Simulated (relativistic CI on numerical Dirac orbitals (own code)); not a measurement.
Computed by Dirac-Coulomb-Breit CI, KLI orbitals optimised for each configuration, a model potential for QED, unscaled Slater integrals (own radial code, finite nucleus).

Configurations in the expansion (outside the closed core [Ar] 3d10): 4s2.4p6.4d8, 4s2.4p6.4d7.4f, 4s2.4p5.4d9, 4s2.4p5.4d8.4f, 4s.4p6.4d9, 4s.4p6.4d8.4f, 4s2.4p6.4d7.5s, 4s2.4p6.4d6.4f.5s, 4s2.4p6.4d7.5p, 4s2.4p5.4d8.5s, 4s2.4p6.4d7.5f, 4s2.4p6.4d6.5s.5p, 4p6.4d9.4f, 4s2.4p6.4d7.6p, 4s.4p6.4d8.5p, 4p6.4d9.5p, 4p6.4d10, 4p5.4d10.4f, 4p6.4d9.5s, 4p5.4d10.5s, 4p5.4d9.4f.5s. Double excitations out of closed p, d and f shells are left out; levels of such configurations are missing from the list, as are those of other unlisted configurations, and high levels can miss mixing partners.

At this charge energies of transitions that change n are usually good to better than 1 %, and those within a shell (Δn = 0) to a few per cent.

Outline of the computed level scheme of Lr LX. Lowest level of each configuration: 4s2.4p6.4d8 3F_4 at 0.000 eV; 4s2.4p6.4d7.4f 3G°_4 at 331.273 eV; 4s2.4p5.4d9 3F°_4 at 400.081 eV.

Some strong electric-dipole decays among the lowest 45 levels: 4s2.4p6.4d7.4f 3F°_3 → 4s2.4p6.4d8 1D_2 (8.3e+11 s⁻¹); 4s2.4p6.4d7.4f 3G°_5 → 4s2.4p6.4d8 3F_4 (8.2e+11 s⁻¹); 4s2.4p5.4d9 1D°_2 → 4s2.4p6.4d8 1D_2 (7.5e+11 s⁻¹); 4s2.4p5.4d9 3F°_4 → 4s2.4p6.4d8 3F_4 (5.7e+11 s⁻¹); 4s2.4p6.4d7.4f 3D°_1 → 4s2.4p6.4d8 1D_2 (4.4e+11 s⁻¹); 4s2.4p6.4d7.4f 3D°_1 → 4s2.4p6.4d8 1S_0 (3.0e+11 s⁻¹); 4s2.4p6.4d7.4f 3P°_1 → 4s2.4p6.4d8 1D_2 (2.9e+11 s⁻¹); 4s2.4p6.4d7.4f 3F°_4 → 4s2.4p6.4d8 3F_4 (1.9e+11 s⁻¹).

LS names give the leading component of a level, which can be under half, so a name can repeat, a term be missing and a line seem to break the LS rules.

Run time: the calculation behind this took 4.7 s of wall time on one thread of Arm Neoverse N1. The host was shared with other jobs.
